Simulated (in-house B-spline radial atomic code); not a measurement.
Ionisation energies with and without relativity, with size and susceptibility from the Dirac run. Dirac energy differences include first-order Breit, QED and recoil terms. NIST's values go from ground level to ground level; the uncertainty of those that are theory runs from under 0.1 % in few-electron ions to several per cent in heavy many-electron ones. Computed with a B-spline radial code for spherical atoms: non-relativistic Hartree-Fock and Dirac-Hartree-Fock, averages of the configuration (point nuclei without relativity, finite nuclei with it).

| ion | configuration | configuration after | ionisation non-relativistic (eV) | ionisation Dirac Breit and QED (eV) | tabulated value (eV) | radius at density 0.001 (bohr) | diamagnetic susceptibility (10⁻⁶ cm³/mol) |
| --- | --- | --- | --- | --- | --- | --- | --- |
| Mn6+ | [Ar] 3d1 | [Ne] 3s2 3p6 | 118.53 | 118.10 | 119.203 | 2.181 | -6.2091 |
| Sr6+ | [Ar] 3d10 4s2 4p2 | [Ar] 3d10 4s2 4p1 | 102.34 | 102.74 | 104 | 2.706 | -10.472 |
| Cd6+ | [Kr] 4d6 | [Kr] 4d5 | 108.60 | 107.58 | 105 | 2.569 | -14.421 |
| U6+ | [Xe] 4f14 5d10 6s2 6p6 | [Xe] 4f14 5d10 6s2 6p5 | 89.42 | 92.43 | 89 | 3.2 | -32.087 |

Time and hardware: 16 timed runs behind this took 0.03 to 1.7 s of wall time each (median 0.47 s), on one thread (processor not recorded).
